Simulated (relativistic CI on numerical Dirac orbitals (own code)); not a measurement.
# Radial parameters of Md78+

Computed by Dirac-Coulomb-Breit CI, orbitals from a KLI potential per configuration, a model potential for QED, unscaled Slater integrals (own radial code, finite nucleus).

Slater integrals F^k, G^k are unscaled and averaged over j, outside the closed core [Ne]; ζ comes from projecting the Hamiltonian with its Breit term on Σ l·s of the shell.

- 3s2 3p6 3d5: F^2(3d,3d) = 882690, F^4(3d,3d) = 570220, ζ(3d) = 998480 cm⁻¹; <r>(3d) = 0.1156, <r^2>(3d) = 0.01549 (bohr units).
- 3s2 3p5 3d6: ζ(3p) = 8.5085e+06, F^2(3d,3d) = 882000, F^4(3d,3d) = 569760, F^2(3p,3d) = 768990, G^1(3p,3d) = 818160, G^3(3p,3d) = 544150, ζ(3d) = 993610 cm⁻¹; <r>(3p) = 0.1263, <r^2>(3p) = 0.01866, <r>(3d) = 0.1157, <r^2>(3d) = 0.01551 (bohr units).
- 3s2 3p4 3d7: F^2(3p,3p) = 753620, ζ(3p) = 8.508e+06, F^2(3d,3d) = 881300, F^4(3d,3d) = 569280, F^2(3p,3d) = 768690, G^1(3p,3d) = 818240, G^3(3p,3d) = 544080, ζ(3d) = 988760 cm⁻¹; <r>(3p) = 0.1263, <r^2>(3p) = 0.01868, <r>(3d) = 0.1158, <r^2>(3d) = 0.01553 (bohr units).

**Question.** Give the Racah parameters of the d shell in 3s2 3p6 3d5.

**Answer.** B = F²/49 − 5F⁴/441 = 11549 cm⁻¹ and C = 35F⁴/441 = 45256 cm⁻¹.

Averages of the first 10 configurations, taken without configuration mixing, which lowers the lowest level and can move excited configurations by several eV; other configurations of the list can lie among them:

```
 Configuration  Parity  States  Average energy above the lowest level (eV)
   3s2 3p6 3d5    even     252                                       628.6
   3s2 3p5 3d6     odd    1260                                      1842.3
   3s2 3p4 3d7    even    1800                                      3068.6
    3s 3p6 3d6    even     420                                      3285.5
       3p6 3d7    even     120                                      5959.4
    3s 3p5 3d7     odd    1440                                      4496.6
3s2 3p6 3d4 4s    even     420                                      4407.5
3s2 3p6 3d4 4p     odd    1260                                      4962.2
3s2 3p4 3d6 4s    even    6300                                      6820.6
3s2 3p5 3d5 4s     odd    3024                                      5607.8
```

The calculation behind this took 2.3 s of wall time on one thread (processor not recorded).
